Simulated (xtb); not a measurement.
xtb input:

```bash
xtb mol.xyz --gfn 2 --ohess tight --chrg 0 --uhf 1
```
mol.xyz:
```
12

C     -1.55922986    -0.06237274    -0.03136508
C     -0.11052332     0.46736551    -0.18687747
C      0.87728596    -0.54413366     0.26433625
C      2.28134194    -0.00886495     0.18932131
O      2.58528962     1.14512936    -0.21202096
H     -1.67694935    -1.00161481    -0.69987296
H     -2.27490834     0.63676670    -0.42256457
H     -1.80579892    -0.36300573     0.94632126
H     -0.07761191     1.36172764     0.44184694
H      0.06060756     0.73573337    -1.22590864
H      0.75855504    -0.86863078     1.30846170
H      0.87292913    -1.41737016    -0.32239757
```

Task: Predict the final energy.

Result: -16.10779 Eh (GFN2-xTB).
